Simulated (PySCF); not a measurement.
# Electron correlation in Rn(2+) (radon, charge +2)

[Xe] 4f14 5d10 6s2 6p4, high-spin 3P determinant. Computed with PySCF 2.14 in cc-pVDZ-PP with ECP60MDF, with scalar relativity through the core potential. Frozen: 5s2 5p6 5d10; 6 electrons correlated.

MP2 pair energies summed by pair of shells (mhartree):

| pair | energy | share (%) |
| --- | --- | --- |
| 6p-6p | -24.55 | 50.9 |
| 6s-6p | -20.75 | 43.0 |
| 6s-6s | -2.93 | 6.1 |

Total MP2 correlation energy: -48.22 mhartree.

Same-spin part -12.46 and opposite-spin part -35.77 mhartree; SCS-MP2 scales them by 1/3 and 6/5 to -47.07 mhartree.

| level | correlation energy (mhartree) |
| --- | --- |
| CCSD | -58.25 |
| (T) | -0.42 |
| CCSD(T) | -58.67 |

Diagnostics: T1 = 0.0054, D1 = 0.0134, largest double amplitude 0.050.

Spin-orbit coupling is strong in this species (close to jj coupling), so the high-spin LS determinant is a model state, not a physical level.

Cost of the coupled-cluster step: 0.1 s of wall time on 1 thread of Neoverse-V1 (shared host), for 6 correlated electrons.

Iterations:

```
CC2 = 0
CCSD nocc = (np.int64(4), np.int64(2)), nmo = (14, 14)
frozen orbitals [[0, 1, 2, 3, 4, 5, 6, 7, 8], [0, 1, 2, 3, 4, 5, 6, 7, 8]]
max_cycle = 100
direct = 0
conv_tol = 1e-08
conv_tol_normt = 1e-06
diis_space = 8
diis_start_cycle = 0
Init t2, MP2 energy = -0.0482239915718993
Init E_corr(UCCSD) = -0.0482239915811021
cycle = 1  E_corr(UCCSD) = -0.0560882365531523  dE = -0.00786424497  norm(t1,t2) = 0.0293385
cycle = 2  E_corr(UCCSD) = -0.057678831150383  dE = -0.0015905946  norm(t1,t2) = 0.00809568
cycle = 3  E_corr(UCCSD) = -0.0582540953030994  dE = -0.000575264153  norm(t1,t2) = 0.00266689
cycle = 4  E_corr(UCCSD) = -0.0582463533339273  dE = 7.74196917e-06  norm(t1,t2) = 0.000280842
cycle = 5  E_corr(UCCSD) = -0.058248145147716  dE = -1.79181379e-06  norm(t1,t2) = 5.04368e-05
cycle = 6  E_corr(UCCSD) = -0.058247834488158  dE = 3.10659558e-07  norm(t1,t2) = 9.18823e-06
cycle = 7  E_corr(UCCSD) = -0.058247892073168  dE = -5.75850101e-08  norm(t1,t2) = 1.20093e-06
cycle = 8  E_corr(UCCSD) = -0.0582478758504313  dE = 1.62227367e-08  norm(t1,t2) = 1.45928e-07
cycle = 9  E_corr(UCCSD) = -0.0582478772760474  dE = -1.42561606e-09  norm(t1,t2) = 1.99067e-08
UCCSD converged
E(UCCSD) = -286.5009185328933  E_corr = -0.05824787727604736
UCCSD(T) correction = -0.000419197301746227
```

Spin-orbit coupling is strong in this species, so the high-spin LS determinant is a model state.
